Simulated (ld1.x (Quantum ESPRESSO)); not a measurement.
**PBE ultrasoft dataset for radium, scalar-relativistic all-electron reference.**

ld1.x (Quantum ESPRESSO) 7.5 was run on this input:

```
&input
   title='Ra', zed=88., rel=1, dft='PBE', iswitch=3,
   config='[Rn] 5f-2 6d0 7s2 7p0',
   nld=4, rlderiv=5.20, eminld=-5.0, emaxld=5.0, deld=0.02
 /
 &inputp
   pseudotype=3, tm=.true., lloc=-2, rcloc=3.85,
   nlcc=.true., new_core_ps=.true.,
   which_augfun='PSQ', rmatch_augfun=2.15,
   file_pseudopw='Ra.UPF', file_wfcaegen='ae.wfc', file_wfcncgen='nc.wfc', file_beta='beta', file_chi='chi', file_wfcusgen='us.wfc'
 /
8
6S  1  0   2.00   0.00  2.95  3.40  0.0
7S  2  0   2.00   0.00  2.95  3.40  0.0
6P  2  1   6.00   0.00  3.65  4.00  0.0
7P  3  1   0.00   0.00  3.65  4.00  0.0
6D  3  2   0.00   0.00  3.45  4.65  0.0
6D  3  2   0.00   1.95  3.45  4.65  0.0
5F  4  3  -2.00   0.30  3.80  4.80  0.0
5F  4  3  -2.00   1.15  3.80  4.80  0.0
 &test
   configts(1)='6s2 6p6 6d0 7s2 7p0'
 /
```

Command:

```bash
ld1.x < Ra.in > Ra.out
```

Resulting log (shortened: banner, matrices, multipoles, cross overlaps and the repeated all-electron block are left out):

```
[... start of the log left out ...]
     s(7S/7S) =  1.000000  <r> =   4.7377  <r2> =   25.3693  r(max) =   4.0966
     s(7P/7P) =  1.000000  <r> =   6.9204  <r2> =   54.6808  r(max) =   5.7412

     ------------------------ End of All-electron run ------------------------

     --------------------- Generating US pseudopotential ---------------------

      Generating local potential from pseudized AE potential:
      Matching radius rcloc =   3.8500
      Enforcing V''(0)=0 (lloc=-2)

      Local pseudo, rcloc= 3.848 Estimated cut-off energy=     2.30 Ry

      Computing core charge for nlcc:

       r > 1.35 : true rho core
      Core charge pseudized with two Bessel functions
      Integrated core pseudo-charge :  23.50
      Wfc-us  6S rcutus= 3.396  Estimated cut-off energy=     5.11 Ry
      Wfc-us  7S rcutus= 3.396  Estimated cut-off energy=    10.37 Ry
      Wfc-us  6P rcutus= 4.046  Estimated cut-off energy=     5.42 Ry
      Wfc-us  7P rcutus= 4.046  Estimated cut-off energy=    10.16 Ry
      Wfc-us  6D rcutus= 4.700  Estimated cut-off energy=     5.19 Ry
      Wfc-us  6D rcutus= 4.700  Estimated cut-off energy=     6.77 Ry
      Wfc-us  5F rcutus= 4.819  Estimated cut-off energy=     7.75 Ry
      Wfc-us  5F rcutus= 4.819  Estimated cut-off energy=     7.35 Ry

     Q pseudized with Bessel functions
     Expected ecutrho=     140.5073 due to l1=  3   l2=  3

 %%%%%%%%%%%%%%%%%%%%%%%%%%%%%%%%%%%%%%%%%%%%%%%%%%%%%%%%%%%%%%%%%%%%%%%%%%%%%%
     Error in routine chargeps (1):
     negative rho
 %%%%%%%%%%%%%%%%%%%%%%%%%%%%%%%%%%%%%%%%%%%%%%%%%%%%%%%%%%%%%%%%%%%%%%%%%%%%%%

     stopping ...
```

The run stopped because the spherical valence density built from the smooth waves and the augmentation charge turned negative at some radius.

The run took about 0.19 s on one core of a shared server CPU.
